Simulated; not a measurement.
Program: an electronic-structure code. Geometries: PBE0-D4/def2-TZVP. ΔE: electronic, gas phase. CBS: MP2 limit from def2 TZ/QZ plus the TZ coupled-cluster correction, frozen cores. Functionals use def2-TZVPP. B3LYP here is the variant with VWN-RPA as its local correlation; programs differ in this. For Ge outer-core shells are correlated without core-valence functions, which leaves a few kJ/mol of doubt a bond. Scalar relativity is left out up to krypton. One conformer a species, not always the lowest.

Consider the isomerisation: `[CH3][GeH2][SiH2]P` → `[CH3][GeH]([SiH3])[PH2]`.

`[CH3][GeH2][SiH2]P`:

```xyz
13

C    -1.462   -0.968   -1.067
Ge    0.369   -0.314   -1.310
Si    1.318    0.319    0.780
P     0.023    1.929    1.698
H    -1.471   -1.823   -0.391
H    -2.091   -0.182   -0.647
H    -1.882   -1.275   -2.025
H     0.363    0.898   -2.263
H     1.231   -1.417   -1.958
H     1.449   -0.878    1.658
H     2.676    0.898    0.585
H     0.543    1.768    3.010
H    -1.065    1.045    1.930
```

`[CH3][GeH]([SiH3])[PH2]`:

```xyz
13

C     0.389   -1.647   -1.067
Ge    0.694   -0.005   -0.040
Si   -1.001    1.620   -0.432
P     0.800   -0.587    2.215
H     1.168   -2.376   -0.844
H    -0.580   -2.078   -0.810
H     0.403   -1.430   -2.136
H     2.081    0.571   -0.399
H    -2.318    1.061   -0.024
H    -1.079    2.009   -1.867
H    -0.732    2.838    0.379
H     0.782    0.756    2.677
H    -0.608   -0.732    2.347
```

(1) Is it downhill or uphill in electronic energy at CCSD(T)/CBS, and by how much? (Estimate.)

(2) What do these levels give: B3LYP-D4, MP2/def2-TZVPP, CCSD(T)/def2-TZVPP, MP2/def2-QZVPP, HF/CBS(def2), MP2/CBS(def2)? (Estimate.)

Largest T1 diagnostic among the species: 0.012.

## Answers

(1) Computed: Downhill: ΔE = -7.2 kJ/mol.

(2) The calculation gave: B3LYP-D4 -9.3, MP2/def2-TZVPP -10.6, CCSD(T)/def2-TZVPP -9.2, MP2/def2-QZVPP -9.3, HF/CBS(def2) -8.8, MP2/CBS(def2) -8.6 kJ/mol.

Wall times of runs on species here (13 atoms): PBE0-D4/def2-TZVPP single point (2 runs), 4.7 to 23 s each; B3LYP-D4/def2-TZVPP single point (2 runs), 7.5 to 34 s each; MP2/def2-QZVPP single point (2 runs), 30 s to 1.9 min each; PBE0-D4/def2-TZVP relaxation (2 runs), 48 s to 2 min each; CCSD(T)/def2-TZVPP single point (2 runs), 4.5 to 13 min each. They ran on 4 threads of AMD EPYC or Arm Neoverse V2. The hosts were shared, and the program was a development build.
